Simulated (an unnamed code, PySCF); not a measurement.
Pulling on the Be1–Cl3 bond in BeClF (SMILES [F][Be][Cl]) (multiplicity 1 held, fragments rigid). Energies count from the point at 1.810 Å.
Geometry at that point (charge 0, multiplicity 1):
```xyz
3

Be     0.0000     0.0000    -0.6130
F      0.0000     0.0000    -1.9883
Cl     0.0000     0.0000     1.1969
```

Restricted levels (R-, RO-) in cc, def2 and unpolarised 6-31G sets keep to the state of the molecule at rest. U- levels take the lowest unrestricted solution at each point, which mixes spins at long bonds. Active spaces are followed from a long bond inwards. Levels need not reach the same state.

Correlated levels freeze the cores. Rows in 3-21G carry no dispersion term and start afresh at each structure.

The values were computed with the unnamed code with Gaussian orbitals; PySCF for 3-21G rows. Each number belongs to the level named beside it.

| level | energy at R = 5.792 Å (eV) |
|---|---|
| R-HF/3-21G | 7.593 |
| U-B3LYP/aug-cc-pV(T+d)Z | 5.314 |
| U-wB97X-V/aug-cc-pV(T+d)Z | ___ |
| R-MP2/aug-cc-pV(T+d)Z | ___ |
| R-SCS-MP2/aug-cc-pV(T+d)Z | 6.295 |
| R-CCSD/aug-cc-pV(T+d)Z | 6.191 |
| R-CCSD(T)/aug-cc-pV(T+d)Z | 2.976 |
| FIC-NEVPT4(SD) on CASSCF(6,4)/aug-cc-pV(T+d)Z | 5.435 |
| FIC-MRCISD+Q on CASSCF(6,4)/aug-cc-pV(T+d)Z | 5.419 |

At this distance restricted coupled cluster has broken down: R-CCSD ends too high and R-CCSD(T) falls far below the multireference rows, so 6.191 and 2.976 eV are failures of the method and not the true energy of breaking the bond.

Problem. Complete the blanks.

Solution. 
- U-wB97X-V/aug-cc-pV(T+d)Z, energy at R = 5.792 Å (eV): 5.568
- R-MP2/aug-cc-pV(T+d)Z, energy at R = 5.792 Å (eV): 6.482

Doubts at one or more of the structures used: a restricted determinant that unrestricted orbitals would lower (R-HF/3-21G, R-MP2/aug-cc-pV(T+d)Z, R-SCS-MP2/aug-cc-pV(T+d)Z, R-CCSD/aug-cc-pV(T+d)Z, R-CCSD(T)/aug-cc-pV(T+d)Z); a spin-contaminated determinant (U-B3LYP/aug-cc-pV(T+d)Z, U-wB97X-V/aug-cc-pV(T+d)Z); other coupled-cluster roots lie near (R-CCSD/aug-cc-pV(T+d)Z, R-CCSD(T)/aug-cc-pV(T+d)Z); T1 above 0.05 (R-CCSD/aug-cc-pV(T+d)Z, R-CCSD(T)/aug-cc-pV(T+d)Z); active orbitals that take no part (FIC-NEVPT4(SD) on CASSCF(6,4)/aug-cc-pV(T+d)Z, FIC-MRCISD+Q on CASSCF(6,4)/aug-cc-pV(T+d)Z).
